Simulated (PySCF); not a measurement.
Highest orbital energy against ionisation energy along the noble gases

Calculated with PySCF 2.14, no spin-orbit coupling. Each cell gives −ε(HOMO) / ΔSCF in eV; NIST values include spin-orbit coupling, (s) semi-empirical, (t) theoretical.

| species | UHF | LDA | PBE | PBE0 | r2SCAN | NIST (lowest levels) |
| --- | --- | --- | --- | --- | --- | --- |
| He⁺ (aug-cc-pVQZ with one added diffuse shell each of s, p, d, f type, non-relativistic) | 54.418 / 54.418 | 41.099 / 52.832 | 42.039 / 54.249 | 45.173 / 54.329 | 43.212 / 54.422 | 54.418 (t) |
| Ne⁺ (aug-cc-pVQZ with one added diffuse shell each of s, p, d, f, g type, non-relativistic) | 42.100 / 39.268 | 31.249 / 41.442 | 31.250 / 41.143 | 34.228 / 41.006 | 32.035 / 41.133 | 40.963 |
| Ar⁺ (aug-cc-pV(Q+d)Z with one added diffuse shell each of s, p, d, f, g type, non-relativistic) | 27.633 / 26.372 | 21.602 / 27.833 | 21.552 / 27.597 | 23.346 / 27.611 | 21.996 / 27.668 | 27.630 |
| Kr⁺ (aug-cc-pVQZ-PP with one added diffuse shell each of s, p, d, f, g type with ECP10MDF, ECP) | 24.216 / 23.232 | 19.123 / 24.551 | 18.996 / 24.247 | 20.568 / 24.300 | 19.445 / 24.397 | 24.360 |
| Xe⁺ (aug-cc-pVQZ-PP with one added diffuse shell each of s, p, d, f, g type with ECP28MDF, ECP) | 20.871 / 20.068 | 16.741 / 21.369 | 16.582 / 21.052 | 17.917 / 21.101 | 16.937 / 21.120 | 20.975 (s) |
| Rn⁺ (aug-cc-pVQZ-PP with one added diffuse shell each of s, p, d, f, g type with ECP60MDF, ECP) | 19.570 / 18.833 | 15.799 / 20.162 | 15.600 / 19.818 | 16.848 / 19.857 | 15.914 / 19.814 | 18.99 ± 0.06 (t) |

Problem. How far is −ε(HOMO) from ΔSCF on average for each method, and why?

Solution. UHF 1.10 eV; LDA -7.10 eV; PBE -7.01 eV; PBE0 -5.02 eV; r2SCAN -6.50 eV. Hartree-Fock orbital energies lack relaxation and so exceed the ΔSCF value; semilocal functionals have convex E(N) from self-interaction, so their HOMO lies far too high; exact exchange moves hybrids part of the way back.
